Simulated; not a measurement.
`C/C(Br)=C\F` → `F/C=C/Br` + `[CH2]` (triplet) at 298.15 K and 1 bar (formal loss of a carbene).

Program: an electronic-structure code. Geometries: PBE0-D4/def2-TZVP. ΔE: electronic, gas phase. CCSD(T)/CBS adds triple-zeta CCSD(T) − MP2 to the extrapolated MP2 energy (def2 sets, frozen cores). This one scheme is used for every species. Double bonds are as drawn, so ΔE can hold a change between cis and trans. Triplets are unrestricted, without spin–orbit coupling. For Br outer-core shells are correlated without core-valence functions, which leaves a few kJ/mol of doubt a bond. Scalar relativity is left out up to krypton.

```tsv
species	CCSD(T)/CBS energy (Eh)	H − E (kJ/mol)	S (J/(mol·K))
`C/C(Br)=C\F`	-2789.64458	183.5	327.2
`F/C=C/Br`	-2750.37557	105.7	296.1
`[CH2]` (triplet)	-39.09499	55.4	195.3
```

H − E and S are ideal-gas, rigid-rotor, harmonic terms from PBE0-D4/def2-TZVP, with the whole ground term of open shells counted as degenerate. 1 Eh = 2625.50 kJ/mol, R = 8.31446 J/(mol·K).

**Question.** By hand: ΔE, ΔH, ΔS and ΔG.

**Answer.** ΔE = (-2750.37557) + (-39.09499) − (-2789.64458) = 0.17402 Eh = 456.9 kJ/mol. Δ(H − E) = 105.7 + 55.4 − 183.5 = -22.4, so ΔH = 434.5 kJ/mol. ΔS = 296.1 + 195.3 − 327.2 = 164.2 J/(mol·K). ΔG = 434.5 − 298.15 × (164.2)/1000 = 385.5 kJ/mol.

**Question.** By hand: the equilibrium constant, and the temperature at which ΔG would vanish if ΔH and ΔS stayed fixed.

**Answer.** log₁₀ K = −ΔG/(RT ln 10) = -67.5. ΔG = 0 at ΔH/ΔS = 2646 K, far beyond where these terms or the molecules hold.

The number of gas molecules changes by +1, which sets the sign of ΔS. A doubt of 5 kJ/mol in ΔE shifts log₁₀ K by 0.9 here. A triplet takes part, so the spin changes. These are equilibria of isolated gas molecules and say nothing of rates. Largest T1 diagnostic: 0.011 (customary marks: 0.02 for closed shells, 0.045 for open ones).

Wall times of runs on species here (3 to 9 atoms): PBE0-D4/def2-TZVP relaxation (3 runs), 2.4 to 26 s each; PBE0-D4/def2-TZVP vibrational analysis (3 runs), 1.9 s to 2.5 min each. They ran on 2 to 4 threads of AMD EPYC 7R13 or Arm Neoverse V1 (where recorded). Some hosts were shared, and the program was a development build.
